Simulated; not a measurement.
A set of 12 reactions (ligand exchange), with CCSD(T)/CBS values in kJ/mol:

| reaction | ΔE |
| --- | --- |
| `B[SiH](F)F` + `N[SiH2]F` → `F[SiH2]N[SiH](F)F` + BH₃ | -108.9 |
| `[SiH3]B[CH2][SnH3]` + `NCN` → `NCN[SiH3]` + `B[CH2][SnH3]` | -54.1 |
| `[SiH3]B[CH2][SnH3]` + `[OH][Ge][Cl]` → `[SiH3][O][Ge][Cl]` + `B[CH2][SnH3]` | -105.8 |
| `O/C=[N]/[GaH2]` + `[OH][AlH2]` → `[AlH2][O][GaH2]` + `N=CO` | -43.3 |
| `O=C([SiH3])S[SiH3]` + `[SiH3]C1=CN1` → `[SiH3]C1=CN1[SiH3]` + `O=CS[SiH3]` | -35.5 |
| `CC1=C([SiH3])[Se]1` + `[NH2][SnH]([OH])[F]` → `[NH2][SnH]([F])[O][SiH3]` + `CC1=C[Se]1` | -62.9 |
| `[AlH2][BH]Cl` + `CC(O)O` → `CC(O)[O][AlH2]` + `BCl` | -165.1 |
| `[AlH2][SiH]([SiH3])O[SiH3]` + `N=CO` → `O/C=N/[SiH3]` + `[AlH2][SiH2]O[SiH3]` | -43.1 |
| `C=C[SiH2][SnH3]` + HCl → `[Cl][SnH3]` + `C=C[SiH3]` | -61.2 |
| `C[Si@@H](Cl)S[Si@@H](F)Cl` + CH₃SH → `CS[SiH](F)Cl` + `C[SiH](S)Cl` | 4.5 |
| `N[SiH2]I` + H₂Te → `N[SiH2][TeH]` + HI | 32.1 |
| `N#CO[SiH3]` + `[OH][Al]([O][SiH3])[O][SiH3]` → `[SiH3][O][Al]([O][SiH3])[O][SiH3]` + `N#CO` | -16.1 |

Gas-phase electronic energies from the program, PBE0-D4/def2-TZVP geometries. CBS: MP2 limit from def2 TZ/QZ plus the TZ coupled-cluster correction, frozen cores. This one scheme is used for every species. Double bonds are as drawn, so ΔE can hold a change between cis and trans. DFT in def2-TZVPP. B3LYP here is the variant with VWN-RPA as its local correlation; programs differ in this. Elements past krypton have def2 core potentials. For Ga, Ge, I, Se, Sn, Te outer-core shells are correlated without core-valence functions, which leaves a few kJ/mol of doubt a bond. Scalar relativity is left out up to krypton. Each species was taken in one conformer, which may not be the lowest.

(1) Give the mean, mean absolute and largest difference (level minus CCSD(T)/CBS, kJ/mol) for: PBE-D4, r2SCAN-D4, PBE0-D4, B3LYP-D4, ωB97M-V, r2SCAN, PBE0, HF/def2-TZVPP, MP2/def2-TZVPP, SCS-MP2/def2-TZVPP, CCSD/def2-TZVPP, CCSD(T)/def2-TZVPP, SCS-MP2/def2-QZVPP, CCSD/CBS(def2). (An estimate is asked.)

The largest T1 diagnostic in the set is 0.017, for `O=C([SiH3])S[SiH3]` (customary mark 0.02).

CCSD(T)/CBS is a level of theory with its own doubt, and the functionals carry their triple-zeta basis error, so these figures describe this set and don't rank the functionals.

## Answers

(1) The program gave:
| level | mean | mean absolute | largest |
| --- | --- | --- | --- |
| PBE-D4 | 10.6 | 11.3 | 23.6 |
| r2SCAN-D4 | 1.5 | 2.2 | 5.9 |
| PBE0-D4 | 6.4 | 7.0 | 14.9 |
| B3LYP-D4 | -0.8 | 2.0 | -4.2 |
| ωB97M-V | -1.8 | 2.2 | -4.7 |
| r2SCAN | 1.4 | 2.2 | 5.6 |
| PBE0 | 5.9 | 6.6 | 14.4 |
| HF/def2-TZVPP | -14.2 | 15.6 | -32.0 |
| MP2/def2-TZVPP | -3.7 | 4.8 | -12.1 |
| SCS-MP2/def2-TZVPP | -5.8 | 5.9 | -12.9 |
| CCSD/def2-TZVPP | -2.3 | 2.3 | -5.5 |
| CCSD(T)/def2-TZVPP | -0.6 | 1.1 | -3.5 |
| SCS-MP2/def2-QZVPP | -5.8 | 6.1 | -13.0 |
| CCSD/CBS(def2) | -1.7 | 1.9 | -4.1 |

Wall times of runs on species here (2 to 16 atoms): PBE-D4/def2-TZVPP single point (45 runs), 0.25 to 4.5 s each on 2 to 8 threads, plus one NVIDIA H100 GPU for 2 of the runs; r2SCAN-D4/def2-TZVPP single point (45 runs), 0.6 to 8 s each on 2 to 8 threads, plus one NVIDIA H100 GPU for 2 of the runs; MP2/def2-QZVPP single point (35 runs), 3.8 to 31 s each on 2 to 8 threads, plus one NVIDIA H100 GPU for 3 of the runs; PBE0-D4/def2-TZVP vibrational analysis (37 runs), 1.5 s to 3.9 min each on 2 to 8 threads, plus one NVIDIA H100 GPU for one of the runs. They ran on various AMD EPYC, Arm Neoverse and Intel Xeon processors (where recorded). Some hosts and some GPUs were shared with other jobs. The program was a development build.
